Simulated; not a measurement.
Gas-phase electronic energies from the program, PBE0-D4/def2-TZVP geometries. CBS: MP2 limit from def2 TZ/QZ plus the TZ coupled-cluster correction, frozen cores. This one scheme is used for every species. Functionals use def2-TZVPP. B3LYP here is the variant with VWN-RPA as its local correlation; programs differ in this. HSE06 is defined as in plane-wave codes. One conformer a species, not always the lowest.

Consider the silylene formation by 1,1-elimination: `C=CC[SiH2]Cl` → `C=CC` + `[SiH]Cl`.

Question: Is it downhill or uphill in electronic energy at CCSD(T)/CBS, and by how much? (Best estimate.)

Answer: the program gave: Uphill: ΔE = +199.2 kJ/mol.

Question: What do these levels give: PBE-D4, revPBE-D4, BLYP-D4, B97M-V, HSE06-D4, CAM-B3LYP-D4, B3LYP, r2SCAN0, CAM-B3LYP, LC-ωPBE, MP2/def2-SVP, CCSD(T)/def2-SVP? (Estimate.)

Answer: the program gave: PBE-D4 193.7, revPBE-D4 191.7, BLYP-D4 175.6, B97M-V 192.5, HSE06-D4 206.4, CAM-B3LYP-D4 198.2, B3LYP 172.0, r2SCAN0 214.4, CAM-B3LYP 188.5, LC-ωPBE 214.4, MP2/def2-SVP 204.8, CCSD(T)/def2-SVP 181.6 kJ/mol.

Largest T1 diagnostic among the species: 0.013.

In def2-TZVPP, CCSD(T) changes the Hartree–Fock value by +13.0 kJ/mol (the triples alone add +3.2 kJ/mol) and MP2 changes it by +33.6 kJ/mol. From PBE to PBE0 (25 % exact exchange), in def2-TZVPP and without D4, ΔE moves by +14.3 kJ/mol. Leaving LDA and LC-ωPBE aside and taking each functional with its dispersion term where it has one, the values, not all of them listed here, spread over 42.3 kJ/mol, from BLYP-D4 to r2SCAN0-D4. LDA lies +35.6 kJ/mol from PBE without D4.

Wall times of runs on species here (3 to 12 atoms): revPBE-D4/def2-TZVPP single point (3 runs), 0.77 to 1.2 s each; PBE0-D4/def2-TZVPP single point (3 runs), 0.91 to 1.9 s each; r2SCAN0-D4/def2-TZVPP single point (3 runs), 1.7 to 2.9 s each; PBE0-D4/def2-TZVP vibrational analysis (3 runs), 11 s to 1.7 min each. They ran on 2 to 4 threads of Intel Xeon 6975P-C (where recorded). Some hosts were shared, so the times are rough. The program was a development build.
